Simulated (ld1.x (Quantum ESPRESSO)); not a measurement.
## silicon: PAW pseudisation with PBE, scalar-relativistic reference atom.

| Property | Result |
| --- | --- |
| Element | Si |
| Generator | ld1.x (Quantum ESPRESSO) 7.5 |
| Type | PAW |
| Functional | PBE |
| Relativity | scalar-relativistic |
| Frozen core | [Ne] |
| Valence charge | 4 |
| Reference configuration | 3s2 3p2 |
| Partial waves | 3s (bound): rcut 1.10, rcutus 1.25 bohr; 3s channel at 1.25 Ry: rcut 1.10, rcutus 1.25 bohr; 3p (bound): rcut 1.60, rcutus 2.10 bohr; 3p channel at 0.35 Ry: rcut 1.60, rcutus 2.10 bohr |
| Local potential | all-electron potential smoothed inside 1.30 bohr (lloc = -1) |
| Core correction | a·sin(br)/r model core inside 1.00 bohr |
| Augmentation charge | PSQ, inside the norm-conserving radii |

All-electron outer shells of the reference configuration (PBE, scalar-relativistic, ld1.x):

```
shell  level (eV)  outermost node (bohr)  outermost maximum (bohr)
   2s     -139.50                   0.15                      0.45
   2p      -95.56                      –                      0.39
   3s      -10.81                   0.72                      1.80
   3p       -4.08                   0.72                      2.17
```

Does this generation succeed?

No. ld1.x (Quantum ESPRESSO) 7.5 stopped with "new_paw_hamiltonian: negative rho": the spherical valence density built from the smooth waves and the augmentation charge turned negative at some radius.

The calculation behind this lasted 0.13 s of wall time on one thread (processor not recorded).
